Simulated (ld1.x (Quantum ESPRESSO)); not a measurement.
# Os: PAW pseudisation with revPBE, scalar-relativistic reference atom.

Os (Z = 76), PAW, made with ld1.x (Quantum ESPRESSO) 7.5 (revPBE, scalar-relativistic). Core [Kr] 4d10 4f14, reference 5s2 5p6 5d6 6s2 6p0. Waves: 5s (bound): rcut 1.28, rcutus 1.58 bohr; 6s (bound): rcut 1.28, rcutus 1.58 bohr; 5p (bound): rcut 1.58, rcutus 2.12 bohr; 6p (bound, empty): rcut 1.58, rcutus 2.12 bohr; 5d (bound): rcut 2.04, rcutus 2.22 bohr; 5d channel at 2.6 Ry: rcut 2.04, rcutus 2.22 bohr. Local part: all-electron potential smoothed inside 1.58 bohr (lloc = -1). Core correction: a·sin(br)/r model core, default radius (ld1.x builds one for every PAW set, though the input has nlcc=.false.). Augmentation charge: BESSEL, radius 1.28 bohr.

All-electron outer shells of the reference configuration (revPBE, scalar-relativistic, ld1.x):

```
shell  level (eV)  outermost node (bohr)  outermost maximum (bohr)
   4d     -272.82                   0.21                      0.44
   5s      -91.48                   0.51                      0.91
   4f      -51.91                      –                      0.40
   5p      -50.78                   0.55                      1.03
   5d       -6.20                   0.60                      1.36
   6s       -6.07                   1.20                      2.48
   6p       -1.23                   1.44                      3.56
```

Task: Does the generator finish with these settings?

Result: Yes, a potential is produced and its reference levels are reproduced.

Task: Is the overlap operator S = 1 + Σ q|β⟩⟨β| positive definite (Bessel basis up to 400 Ry)?

Result: No: its lowest eigenvalue is -0.815, in the d channel, so the generalised eigenproblem breaks down once the basis is large enough.

Task: Tests: 5s2 5p6 5d6 6s1 6p0; 5s2 5p6 5d6 6s0 6p0; 5s2 5p6 5d5 6s0 6p0; 5s2 5p6 5d5 6s2 6p0; 5s2 5p6 5d6 6s1.5 6p0; 5s2 5p6 5d6 6s0 6p2; 5s2 5p6 5d7 6s0 6p0. Which has the largest error in its energy relative to the reference configuration, and how large is it?

Result: 5s2 5p6 5d5 6s0 6p0, with +20 meV (all-electron minus pseudo) on +55.02 eV.

The ghost test of this file was not conclusive. Its overlap operator is not positive definite in a basis up to 400 Ry (lowest eigenvalue s -0.02, p -0.27, d -0.81), so the file is unfit for use: the generalised eigenproblem breaks down once the basis is large enough, and its test numbers describe a broken file.

Run time: the calculation behind this took 3.2 s (wall time) on one thread (processor not recorded).
